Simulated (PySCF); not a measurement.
Does the answer move with the share of exact exchange?

Compound: C2H8BNO.
SMILES: `[BH2-]1COC[NH2+]1`

PySCF, pcSseg-2 basis, density fitting, gas phase, PBE0-D3(BJ)/def2-SVP geometry. One functional is left out:

```json
{"functional": "B97-D", "exact exchange (%)": "0", "HOMO energy (eV)": "-5.90", "LUMO energy (eV)": "-0.75", "dipole moment (D)": "4.218"}
{"functional": "BLYP", "exact exchange (%)": "0", "HOMO energy (eV)": "-5.81", "LUMO energy (eV)": "-0.93", "dipole moment (D)": "4.218"}
{"functional": "BP86", "exact exchange (%)": "0", "HOMO energy (eV)": "-5.98", "LUMO energy (eV)": "-0.74", "dipole moment (D)": "4.231"}
{"functional": "LDA", "exact exchange (%)": "0", "HOMO energy (eV)": "-5.97", "LUMO energy (eV)": "-0.98", "dipole moment (D)": "4.247"}
{"functional": "OPBE", "exact exchange (%)": "0", "HOMO energy (eV)": "-5.82", "LUMO energy (eV)": "-0.81", "dipole moment (D)": "4.231"}
{"functional": "PBE", "exact exchange (%)": "0", "HOMO energy (eV)": "-5.88", "LUMO energy (eV)": "-0.90", "dipole moment (D)": "4.226"}
{"functional": "B3LYP", "exact exchange (%)": "20", "HOMO energy (eV)": "-7.11", "LUMO energy (eV)": "-0.47", "dipole moment (D)": "4.276"}
{"functional": "B97-2", "exact exchange (%)": "21", "HOMO energy (eV)": "-7.05", "LUMO energy (eV)": "-0.11", "dipole moment (D)": "4.275"}
{"functional": "PBE0", "exact exchange (%)": "25", "HOMO energy (eV)": "-7.31", "LUMO energy (eV)": "-0.14", "dipole moment (D)": "4.294"}
{"functional": "BHandHLYP", "exact exchange (%)": "50", "HOMO energy (eV)": "-8.71", "LUMO energy (eV)": "0.38", "dipole moment (D)": "4.329"}
```

Question: Predict the row of mPW1PW91 (25 % exact exchange) by straight lines through the other rows, and check it.

Answer: 
```tsv
property	line	computed	computed − line	PBE0 (25 %), for comparison
HOMO energy (eV)	-7.31	-7.34	-0.03	-7.31
LUMO energy (eV)	-0.20	-0.17	+0.03	-0.14
dipole moment (D)	4.283	4.295	+0.012	4.294
```

Time and hardware: 11 timed runs behind this (inputs of 13 atoms) took 32 to 57 s of wall time each (median 46 s), on one thread of Arm Neoverse V1. Of these: BHandHLYP/pcSseg-2 NMR shielding, 32 s; mPW1PW91/pcSseg-2 NMR shielding, 33 s; B3LYP/pcSseg-2 NMR shielding, 42 s; BP86/pcSseg-2 NMR shielding, 53 s; BLYP/pcSseg-2 NMR shielding, 56 s; B97-D/pcSseg-2 NMR shielding, 57 s. The times give a sense of scale, and aren't a controlled comparison. The hosts were shared with other jobs.
